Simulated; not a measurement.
Consider the isomerisation: `C/C=C1\N[SiH2]1` → `CC[SiH2]C#N`.

Calculated with an electronic-structure code (gas phase, PBE0-D4/def2-TZVP geometries, no zero-point term in ΔE). CCSD(T)/CBS is the MP2 limit (def2-TZVPP, def2-QZVPP) plus CCSD(T) − MP2 in def2-TZVPP, frozen cores. Functionals use def2-TZVPP. B3LYP here is the variant with VWN-RPA as its local correlation; programs differ in this. Each species was taken in one conformer, which may not be the lowest.

`C/C=C1\N[SiH2]1`:

Z-matrix (Å, degrees):
```
C
C 1 1.493
H 1 1.094 2 111.2
H 1 1.096 2 111.7 3 119.2
H 1 1.092 2 111.5 3 -120.1
C 2 1.326 1 124.3 3 127.4
H 2 1.085 1 118.0 3 -52.3
Si 6 1.800 2 160.1 1 163.1
N 6 1.416 2 135.6 1 0.3
H 8 1.479 6 125.5 2 97.8
H 8 1.481 6 119.5 2 -61.2
H 9 1.009 6 123.5 2 39.2
```

`CC[SiH2]C#N`:

Cartesian coordinates in Å:
```
C -0.063 -1.295 0.841
C 0.434 -0.708 -0.477
Si -0.328 0.943 -0.893
C 0.058 2.124 0.486
N 0.314 2.826 1.363
H 0.404 -2.262 1.041
H -1.145 -1.448 0.829
H 0.167 -0.637 1.682
H 0.220 -1.386 -1.311
H 1.522 -0.582 -0.460
H -1.808 0.880 -0.972
H 0.225 1.546 -2.129
```

Q: Is it downhill or uphill in electronic energy at CCSD(T)/CBS, and by how much? (An estimate is asked.)

A: The calculation gave: Downhill: ΔE = -168.0 kJ/mol.

Q: What do these levels give: r2SCAN-D4, B97M-V, PBE-QIDH, BLYP, r2SCAN, B3LYP, r2SCANh, BHLYP, LC-ωPBE, HF/def2-SVP, MP2/def2-QZVPP, CCSD/CBS(def2)? (An estimate is asked.)

A: Computed: r2SCAN-D4 -141.2, B97M-V -145.5, PBE-QIDH -154.4, BLYP -157.1, r2SCAN -141.3, B3LYP -157.4, r2SCANh -142.1, BHLYP -165.9, LC-ωPBE -148.1, HF/def2-SVP -208.3, MP2/def2-QZVPP -171.4, CCSD/CBS(def2) -172.3 kJ/mol.

Largest T1 diagnostic among the species: 0.013.

From BLYP to BHLYP (50 % exact exchange), in def2-TZVPP and without D4, ΔE moves by −8.9 kJ/mol. Leaving LDA and LC-ωPBE aside and taking each functional with its dispersion term where it has one, the values, not all of them listed here, spread over 40.4 kJ/mol, from B2PLYP to PBE-D4. LDA lies +41.0 kJ/mol from PBE without D4.

Wall times of runs on species here (12 atoms): PBE-D4/def2-TZVPP single point (2 runs), 2 to 2.1 s each; LC-wPBE/def2-TZVPP single point (2 runs), 2.1 to 2.5 s each; CCSD(T)/def2-SVP single point (2 runs), 4.1 to 5.5 s each; B97M-V/def2-TZVPP single point (2 runs), 8 to 8.5 s each; PBE0-D4/def2-TZVP relaxation (2 runs), 17 to 30 s each; PBE0-D4/def2-TZVP vibrational analysis (2 runs), 2.2 to 2.6 min each. They ran on 4 threads of Arm Neoverse V2 (where recorded). Some hosts were shared, so the times are rough. The program was a development build.
